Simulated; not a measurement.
The numbers below are computed, except where a source is named.
Al, 13 electrons, occupied as [Ne] 3s1 3p1 3d1 (not the ground configuration). Level of theory: Dirac Kohn-Sham, LDA (Slater exchange, Perdew-Wang correlation), spin-unpolarised, spherical densities, finite nucleus; open shells fill j = l - 1/2 first; Fermi nuclear charge, rms radius 3.061 fm (a radial shooting solver on a logarithmic mesh with Libxc functionals).

Normalised radial functions P(r) = r R(r) (large component), r in bohr:

```
   r/bohr * 1s1/2, o 3s1/2 (the largest magnitude, 2.58, reaches the edge; | marks zero, & curves that meet)
  0.01583                             |o          *
  0.02094                             |o             *
  0.02771                             |o                *
  0.03696                             | o                   *
   0.0489                             | o                      *
   0.0647                             | o                        *
   0.0856                             | o                        *
   0.1133                             |o                       *
   0.1511                             o                    *
   0.1999                            o|              *
   0.2645                           o |        *
   0.3499                          o  |   *
   0.4667                          o  |*
   0.6175                           o *
   0.8171                             &
    1.081                             *  o
     1.43                             *     o
    1.908                             *      o
    2.524                             *      o
     3.34                             *    o
    4.419                             * o
    5.847                             *o
    7.799                             &
    10.32                             &
    13.65                             &
    18.06                             &
     23.9                             &
```

1s1/2: eigenvalue -1510.3 eV, 0 radial nodes, <r> = 0.121 bohr, 90 % of the charge inside 0.216 bohr. 3s1/2: eigenvalue -11.570 eV, 2 radial nodes at r = 0.162, 0.798 bohr, <r> = 2.37 bohr, 90 % of the charge inside 3.60 bohr.

Cost: the run behind this took 0.09 s of wall time on one thread (processor not recorded).
